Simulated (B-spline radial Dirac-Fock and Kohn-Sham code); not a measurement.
**Levels of muonic ¹⁹²Os**

Nucleus: ¹⁹²Os, uniformly charged sphere, rms radius 5.4126 fm (measured, Angeli and Marinova 2013).

Level of theory: the Dirac equation of a negative muon with reduced mass in the field of a spherical finite nucleus, with the Uehling potential to all orders; nuclear polarisation, deformation, hyperfine structure, self-energy, higher-order vacuum polarisation, relativistic recoil and electron screening are left out; a radial atomic solver. For strongly deformed nuclei the low levels mix with nuclear rotations, which this model lacks.

| level | binding (keV) | point nucleus, no QED (keV) | vacuum polarisation (keV) | ⟨r⟩ (fm) |
| --- | --- | --- | --- | --- |
| 1s1/2 | 9498 | 17730 | 60.569 | 8.5 |
| 2s1/2 | 3153 | 4529 | 16.670 | 25.8 |
| 2p1/2 | 4163 | 4529 | 27.635 | 16.4 |
| 2p3/2 | 4011 | 4141 | 25.488 | 17.2 |
| 3s1/2 | 1534 | 1968 | 6.359 | 53.2 |
| 3p1/2 | 1845 | 1968 | 9.081 | 41.1 |
| 3p3/2 | 1805 | 1853 | 8.629 | 42.0 |
| 3d3/2 | 1859 | 1853 | 8.558 | 33.9 |
| 3d5/2 | 1827 | 1820 | 8.078 | 34.8 |
| 4d3/2 | 1043 | 1040 | 3.681 | 68.4 |
| 4d5/2 | 1030 | 1027 | 3.499 | 69.5 |
| 4f5/2 | 1030 | 1027 | 3.041 | 59.3 |
| 4f7/2 | 1023 | 1020 | 2.965 | 60.0 |

Task: By how much does the finite nuclear size lower the 1s binding energy?

Result: By 8291 keV, 46.77 % of the point-nucleus value (point value plus vacuum polarisation less the binding energy). The 1s orbit has ⟨r⟩ = 8.5 fm.

Values without a named source are computed, but for edge energies of neutral atoms, which are taken from tables.
